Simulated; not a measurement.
All-electron atom: the selenium ion Se4+ in [Ar] 3d9 4s2 4f1 (not the ground configuration).

Calculated with a radial shooting solver on a logarithmic mesh with Libxc functionals: Dirac Kohn-Sham, exchange-only PBE, spin-unpolarised, spherical densities, point nucleus; open shells fill j = l - 1/2 first.

Energy parts (eV):
part                   energy
total              -65887.151
kinetic             67515.057
electron-nucleus  -157067.653
Hartree             25951.391
exchange            -2285.947

Orbitals (lengths in bohr, moments of r in powers of bohr; <r^-3> diverges for s and p1/2; r(max) is where P^2 peaks):
orbital	occ.	eigenvalue (eV)	r(max)	<r^-3>	<r^2>
1s1/2	2	-12577.36	0.02880	-	0.002616
2s1/2	2	-1681.863	0.1645	-	0.04520
2p1/2	2	-1516.712	0.1296	-	0.03484
2p3/2	4	-1474.929	0.1327	1178	0.03630
3s1/2	2	-283.9078	0.5002	-	0.3715
3p1/2	2	-227.2707	0.4917	-	0.3859
3p3/2	4	-221.2194	0.5000	172.2	0.3992
3d3/2	4	-123.4801	0.4439	21.78	0.4417
3d5/2	5	-122.5191	0.4464	21.11	0.4469
4s1/2	2	-69.3874	1.365	-	2.590
4p1/2	0	-55.1858	1.491	-	3.181
4p3/2	0	-54.3873	1.513	22.90	3.263
5s1/2	0	-28.9602	3.080	-	11.44
4f5/2	1	-18.8600	2.832	0.08081	12.10
4f7/2	0	-18.8584	2.833	0.08072	12.11

The highest occupied level is 4f5/2 at -18.860 eV. The configuration is held as typed, so some empty levels lie below it. The density falls to 0.001 e/bohr^3 at r = 4.11 bohr.

The run behind this took 0.1 s of wall time on one thread (processor not recorded).
